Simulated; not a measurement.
Results of a calculation; reference values are marked as such.
I, 53 electrons, occupied as [Kr] 4d9 5s2 5p5 6p1 (not the ground configuration). Level of theory: Dirac Kohn-Sham, exchange-only B88, spin-unpolarised, spherical densities, point nucleus; open shells are shared between the two j in proportion to 2j + 1 (a radial shooting solver on a logarithmic mesh with Libxc functionals).

X-ray form factor f0, the Fourier transform of the density (f0(0) = 53):

sin(theta)/lambda (1/angstrom),f0 (electrons)
0.05,51.253
0.1,48.550
0.15,45.367
0.2,42.064
0.25,39.031
0.3,36.360
0.4,31.867
0.5,28.106
0.6,24.925
0.8,20.264
1,17.289
1.25,14.540
1.5,12.103
2,8.246

Timing: the run behind this took 0.22 s on one thread (processor not recorded).
